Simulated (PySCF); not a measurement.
Isomers of C3H11F3Si3, one GFN2-xTB conformer each. Single-point energies are computed at PBE0/pcSseg-1 (PySCF, gas phase, no added dispersion term), electronic only.

Problem. Rank them by PBE0/pcSseg-1 energy, lowest first (kcal/mol).
A. `[CH3:1][SiH2:2][Si@H:3]([CH2:4][SiH3:5])[C:6]([F:7])([F:8])[F:9]` with C1–Si2–Si3–C4 177°, Si2–Si3–C4–Si5 -62°
B. `[CH3:1][Si:2]([SiH3:3])([SiH3:4])[CH2:5][C:6]([F:7])([F:8])[F:9]` with C1–Si2–C5–C6 180°

Solution. B (0.0), A (4.8).

GFN2-xTB itself gives, in the same order: 0.0, 3.5. Both levels put the same isomer lowest.

Problem. Which frontier levels, dipoles and rotational constants go with these structures?

Solution. 
| SMILES | HOMO (eV, PBE0/pcSseg-1) | LUMO (eV) | dipole (D) | A, B, C (MHz) |
| --- | --- | --- | --- | --- |
| C[Si]([SiH3])([SiH3])CC(F)(F)F | -8.22 | -0.66 | 2.61 | 1067, 703.1, 571.8 |
| C[SiH2][Si@H](C[SiH3])C(F)(F)F | -8.59 | -0.42 | 2.60 | 1043, 753.9, 537.3 |

Problem. As an exercise, what shares would exp(−E/RT) give at 2000 K from these electronic energies alone (no entropy, no degeneracies)?

Solution. RT = 3.974 kcal/mol: C[Si]([SiH3])([SiH3])CC(F)(F)F 77.1 %, C[SiH2][Si@H](C[SiH3])C(F)(F)F 22.9 %.

Cost: of two timed runs behind this (PBE0/pcSseg-1 NMR shielding; inputs of 20 atoms), the shorter took 62 s of wall time and the longer 2.8 min, on one thread of Arm Neoverse V1 or Intel Xeon at 2.5 GHz. The hosts were shared, so the times are rough.
